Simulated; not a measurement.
The gradient vanishes at this geometry of PH4.

```xyz
5

P      0.0000     0.0000     0.5614
H      1.3071     0.0000    -0.1403
H      0.0000     1.3071    -0.1404
H     -1.3071     0.0000    -0.1403
H      0.0000    -1.3071    -0.1404
```
Charge 0, spin multiplicity 2.

**Question.** Minimum or saddle, according to CAM-B3LYP/def2-TZVP, unrestricted as run?

**Answer.** First-order saddle, 1036i cm⁻¹. Modes (cm⁻¹): 1036i, 599, 599, 981, 1260, 1657 (the lowest ones). The lowest imaginary mode moves mainly H2, H3, H4, H5. Stepping along it and relaxing lowers the energy by 115.2 kJ/mol: the bonds are kept, in a shape that is four-coordinate with largest angles of 171° and 100° (that point against this one: H–P 1.40/1.52 against 1.48 Å; sorted bond angles differing by up to 47°), and the point group is then C2v (minimum). At the final point <S²> = 0.76.
